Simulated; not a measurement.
Reactions of ClH$_{5}$OSSi$_{2}$ (`O[SiH2]S[SiH2]Cl`).

Computed with an electronic-structure code on PBE0-D4/def2-TZVP structures; ΔE is electronic, products minus reactants. CCSD(T)/CBS adds triple-zeta CCSD(T) − MP2 to the extrapolated MP2 energy (def2 sets, frozen cores). This one scheme is used for every species, atoms too. For atomizations the MP2-based limit and the directly extrapolated one differ by several kJ/mol either way, and by 10 to 25 for some Ge, Se and Sn compounds, so smaller differences from it don't rank the levels. Open shells (•) are unrestricted, without spin–orbit coupling. Spin–orbit coupling would lower the free atoms: a little for Cl, O, S, Si. Each species was taken in one conformer, which may not be the lowest.

| reaction | CCSD(T)/CBS(def2) (kJ/mol) |
| --- | --- |
| `O[SiH2]S[SiH2]Cl` + `N[SiH](O)F` → `O[SiH2]N[SiH](O)F` + `S[SiH2]Cl` | 6 |
| `O[SiH2]S[SiH2]Cl` + `N=C=O` → `O=C=N[SiH2]Cl` + `O[SiH2]S` | ? |
| `O[SiH2]S[SiH2]Cl` + `O[SiH2]O` → `O[SiH2]O[SiH2]Cl` + `O[SiH2]S` | -49 |
| `O[SiH2]S[SiH2]Cl` + H₂ → `O[SiH2]S[SiH3]` + HCl | 84 |
| `O[SiH2]S[SiH2]Cl` + H–F → `F[SiH2]S[SiH2]Cl` + H₂O | -33 |
| `O[SiH2]S[SiH2]Cl` + H₂ → `[SiH3]S[SiH2]Cl` + H₂O | ? |
| `O[SiH2]S[SiH2]Cl` + HCl → `Cl[SiH2]S[SiH2]Cl` + H₂O | 3 |
| `O[SiH2]S[SiH2]Cl` → Cl• + 5 H• + O• + S• + 2 Si• | 3323 |
| `O[SiH2]S[SiH2]Cl` + `O[SiH](O)F` → `O[SiH](F)O[SiH2]Cl` + `O[SiH2]S` | -50 |
| `O[SiH2]S[SiH2]Cl` → Cl• + `O[SiH2]S[SiH2]`• | ? |

(1) Fill in the missing values. (An estimate is asked.)

Largest T1 diagnostic: 0.018, for `N=C=O`.

Answers

(1) The calculation gave: `O[SiH2]S[SiH2]Cl` + `N=C=O` → `O=C=N[SiH2]Cl` + `O[SiH2]S`: -22.1 kJ/mol; `O[SiH2]S[SiH2]Cl` + H₂ → `[SiH3]S[SiH2]Cl` + H₂O: +81.8 kJ/mol; `O[SiH2]S[SiH2]Cl` → Cl• + `O[SiH2]S[SiH2]`•: +475.6 kJ/mol.

Wall times of runs on species here (2 to 12 atoms): PBE0-D4/def2-TZVP relaxation (20 runs), 0.15 s to 2.4 min each on 2 to 4 threads, plus one NVIDIA H100 GPU for 3 of the runs; PBE0-D4/def2-TZVP vibrational analysis (14 runs), 0.15 s to 3 min each on 2 to 4 threads. They ran on various AMD EPYC and Arm Neoverse processors (where recorded). Some hosts and some GPUs were shared, so the times are rough. The program was a development build.
